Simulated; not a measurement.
Total energies of C2H7AlO (`CC[O][AlH2]`).

Cartesian coordinates in Å:
```
C 1.6196 -0.1730 -0.1241
C 0.3952 0.3048 0.6238
O -0.6450 0.6170 -0.2637
Al -2.1823 -0.0239 -0.5304
H 1.9437 0.5808 -0.8445
H 2.4419 -0.3669 0.5695
H 1.4064 -1.0964 -0.6685
H 0.6422 1.2062 1.1979
H 0.0793 -0.4599 1.3483
H -2.6674 -1.2386 0.3658
H -3.0336 0.6500 -1.6742
```

Total charge 0; spin multiplicity 1. The geometry is a stationary point of PBE0-D4/def2-TZVP. It is one conformer, not always the lowest. Basis def2-TZVPP.

RPA on PBE orbitals: Hartree–Fock energy of these orbitals -396.65075 Eh, correlation -1.13723 Eh (frozen core).

```tsv
functional	kind	energy without D4 (Eh)	D4 term (kJ/mol)
LDA (SPW92)	LDA	-395.80571	–
PBE	GGA	-397.83715	-16.8
revPBE	GGA	-398.06918	-55.7
BLYP	GGA	-398.11870	-37.4
r2SCAN	meta-GGA	-398.05910	-4.2
B97M-V	meta-GGA with VV10	-398.10334	–
B3LYP	global hybrid, 20 %	-398.21145	-26.9
r2SCANh	meta-GGA hybrid, 10 %	-398.05000	-4.5
r2SCAN0	meta-GGA hybrid, 25 %	-398.03729	-4.9
HSE06 (plane-wave form)	screened hybrid	-397.86255	-13.1
CAM-B3LYP	range-separated hybrid	-398.11465	-14.2
ωB97X-V	range-separated hybrid GGA with VV10	-398.08958	–
ωB97M-V	range-separated hybrid meta-GGA with VV10	-398.08353	–
PBE-QIDH	double hybrid	-397.77096	–
```

Task: Give the same for PBE0, BHLYP, LC-ωPBE, B2PLYP. (Estimate.)

Result: the program gave:
```tsv
functional	kind	energy without D4 (Eh)	D4 term (kJ/mol)
PBE0	global hybrid, 25 % exact exchange	-397.87747	-14.1
BHLYP	global hybrid, 50 %	-398.09272	-19.6
LC-ωPBE	long-range corrected hybrid	-398.00319	–
B2PLYP	double hybrid	-397.93442	–
```

B3LYP takes the VWN-RPA correlation (the form of Gaussian; ORCA's B3LYP/G). HSE06 is the plane-wave form, built on full-range PBE exchange. The double hybrids freeze the cores in their second-order part.

LC-ωPBE has ω = 0.4 bohr⁻¹.

Wall times of runs on this molecule (11 atoms): PBE0-D4/def2-TZVPP single point, 3.9 s; wB97X-V/def2-TZVPP single point, 13 s; B97M-V/def2-TZVPP single point, 15 s; wB97M-V/def2-TZVPP single point, 19 s; PBE0-D4/def2-TZVP relaxation, 45 s; PBE0-D4/def2-TZVP vibrational analysis, 3.3 min. They ran on 2 threads (processor not recorded). The program was a development build.
